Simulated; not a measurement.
Ionisation ladder of arsenic, from As5+ to As10+. Each ion is in the ground configuration listed by NIST, and IE = E(next ion) - E(this ion). Method: scalar-relativistic Kohn-Sham, PBE, spin-polarised, spherical densities, point nucleus; open shells are filled with parallel spins first; computed with a radial shooting solver on a logarithmic mesh with Libxc functionals.

species,configuration,E (hartree),"IE, Delta-SCF (eV)","IE, NIST (eV)",kind,error (eV)
As5+,[Ar] 3d10,-2254.59877,121.24,121.2,exp.,+0.1
As6+,[Ar] 3d9,-2250.14327,150.60,147,theory,+3.6
As7+,[Ar] 3d8,-2244.60868,181.81,180,theory,+1.8
As8+,[Ar] 3d7,-2237.92734,214.71,213,theory,+1.7
As9+,[Ar] 3d6,-2230.03705,249.15,247,theory,+2.2
As10+,[Ar] 3d5,-2220.88092,296.25,296,theory,+0.2

Reference values: NIST Atomic Spectra Database (exp. = measured, semi-emp. = semi-empirical, theory = theoretical value adopted there). The ionisation energy per charge of the ion left behind rises most, in proportion, at As10+ ([Ar] 3d5), from 24.915 to 26.931 eV. Open shells are spherical and high-spin; term and fine-structure splittings are not resolved.

Run times: 7 timed runs behind this needed 0.13 to 3.3 s of wall time each (median 0.14 s), on one thread (processor not recorded).
